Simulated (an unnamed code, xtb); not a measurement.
System: C$_{3}$, net charge 0, singlet state. SMILES: [C][C][C]

Atoms: C1, C2, C3. Bonds: C1-C2, C2-C3.

Optimised bond lengths (Å) and angles (degrees) at several levels: GFN1-xTB with xtb; HF/def2-TZVP with the unnamed code; wB97X-V/def2-TZVP with the unnamed code.

```json
[
 {"coordinate": "C1-C2", "GFN1-xTB": "___", "HF/def2-TZVP": "1.271", "wB97X-V/def2-TZVP": "1.285"},
 {"coordinate": "C1-C2-C3", "GFN1-xTB": "___", "HF/def2-TZVP": "180.0", "wB97X-V/def2-TZVP": "180.0"}
]
```

Task: Fill in the missing entries.

Result: 
- C1-C2, GFN1-xTB: 1.281
- C1-C2-C3, GFN1-xTB: 180.0
